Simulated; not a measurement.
Here is a job for the program.
Input:
```yaml
crystal:
  periodic: [false, false, false]
  atoms:
    - {symbol: Te, position_ang: [-0.00000000, -0.00000000, -0.03110694]}
    - {symbol: H, position_ang: [0.00000000, 0.00000000, 1.61756080]}
basis:
  gaussian:
    orbitals: def2-TZVP
hamiltonian:
  xc: cam_b3lyp
magnetization: {spin_polarized: true, initial_magnetization: 1}
```

Q: What is the computed <S^2> (CAM-B3LYP/def2-TZVP)?

A: 0.753

Q: What total energy does CAM-B3LYP/def2-TZVP give?

A: -268.5915 Eh

Q: Estimate the number of basis functions that CAM-B3LYP/def2-TZVP returns for this input.

A: 56
